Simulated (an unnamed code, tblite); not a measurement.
Removing and adding an electron: (NMe2)2Ti(OSiH2)2O (C4H16N2O3Si2Ti). Charge 0, multiplicity 1. Geometry: PBE-D4/def2-SVP. The unnamed code, gas phase; energy differences of separate SCF runs; the oxidised species was run as a doublet alone; the reduced species was run as a doublet alone.

| atom | x (Å) | y (Å) | z (Å) |
| --- | --- | --- | --- |
| Ti1 | 0.041 | 0.026 | 0.144 |
| N2 | -0.158 | 0.464 | -1.694 |
| C3 | -0.665 | -0.344 | -2.780 |
| C4 | 0.243 | 1.799 | -2.093 |
| N5 | -0.550 | -1.759 | 0.355 |
| C6 | -1.921 | -2.087 | 0.687 |
| C7 | 0.352 | -2.891 | 0.273 |
| O8 | 1.786 | 0.292 | 0.674 |
| Si9 | 2.484 | 1.345 | 1.777 |
| O10 | 1.272 | 2.244 | 2.516 |
| Si11 | -0.394 | 2.353 | 2.328 |
| O12 | -0.889 | 1.233 | 1.183 |
| H13 | -1.565 | 0.118 | -3.258 |
| H14 | -0.951 | -1.349 | -2.414 |
| H15 | 0.094 | -0.476 | -3.591 |
| H16 | -0.608 | 2.379 | -2.527 |
| H17 | 0.624 | 2.377 | -1.224 |
| H18 | 1.058 | 1.779 | -2.858 |
| H19 | -2.534 | -1.166 | 0.769 |
| H20 | -1.995 | -2.628 | 1.661 |
| H21 | -2.389 | -2.740 | -0.090 |
| H22 | 0.384 | -3.467 | 1.230 |
| H23 | 0.047 | -3.604 | -0.531 |
| H24 | 1.385 | -2.552 | 0.052 |
| H25 | 3.412 | 2.287 | 1.067 |
| H26 | 3.214 | 0.567 | 2.832 |
| H27 | -0.732 | 3.741 | 1.865 |
| H28 | -1.046 | 2.056 | 3.646 |

The xTB rows come from tblite. Single mean-field runs in def2-TZVP are fitted with def2-universal-jkfit. HOMO above LUMO, or a gap near zero within one spin, warns that the state may not be the lowest or that an electron is smeared out.

```json
{"level": "GFN1-xTB", "−HOMO (eV)": "10.20", "vertical IE (eV)": "12.56", "−LUMO (eV)": "8.44", "vertical EA (eV)": "5.92", "HOMO–LUMO gap (eV)": "1.76", "IE − EA (eV)": "6.65", "remarks": "–"}
{"level": "GFN2-xTB", "−HOMO (eV)": "9.03", "vertical IE (eV)": "11.54", "−LUMO (eV)": "6.81", "vertical EA (eV)": "4.17", "HOMO–LUMO gap (eV)": "2.22", "IE − EA (eV)": "7.37", "remarks": "–"}
{"level": "PBE-D4/def2-TZVP", "−HOMO (eV)": "5.14", "vertical IE (eV)": "7.60", "−LUMO (eV)": "2.14", "vertical EA (eV)": "-0.37", "HOMO–LUMO gap (eV)": "3.00", "IE − EA (eV)": "7.97", "remarks": "HOMO above zero (-1 doublet), gap within one spin near zero (+1 doublet), gap within one spin near zero (-1 doublet)"}
```

Problem. Estimate the rows for HF/def2-TZVP, PBE0-D4/def2-TZVP.

Solution. 
```csv
level,−HOMO (eV),vertical IE (eV),−LUMO (eV),vertical EA (eV),HOMO–LUMO gap (eV),IE − EA (eV),remarks
HF/def2-TZVP,9.49,6.88,-2.36,0.55,11.85,6.33,–
PBE0-D4/def2-TZVP,6.39,7.87,1.18,0.06,5.21,7.81,HOMO above zero (-1 doublet)
```

Relaxing the oxidised species (PBE-D4/def2-SVP) changes its energy by -0.65 eV at PBE-D4/def2-TZVP, so the adiabatic ionisation energy to this nearest minimum is 6.95 eV. At PBE0-D4/def2-TZVP it is 7.13 eV.     A HOMO above zero means that the electron is unbound at that level or that self-interaction error raises the level; the energy of removing that electron tells which. Raw xTB energy differences between charge states are shifted by several eV; the methods need an empirical correction for them. Sets without diffuse functions give affinities that are too small. A negative affinity means that the extra electron isn't bound; its size then hangs on the basis.

Timing (inputs of 28 atoms), wall time on AMD EPYC 7R13: PBE-D4/def2-TZVP single point in the unnamed code (4 runs), 3.1 to 13 s each on one NVIDIA H100 GPU, with 2 threads; PBE0-D4/def2-TZVP single point in the unnamed code (3 runs), 2.3 to 6.5 s each on one NVIDIA H100 GPU, with 2 threads. The times give a sense of scale, and aren't a controlled comparison. The hosts and some GPUs were shared, so the times are rough. The unnamed code was a development build.
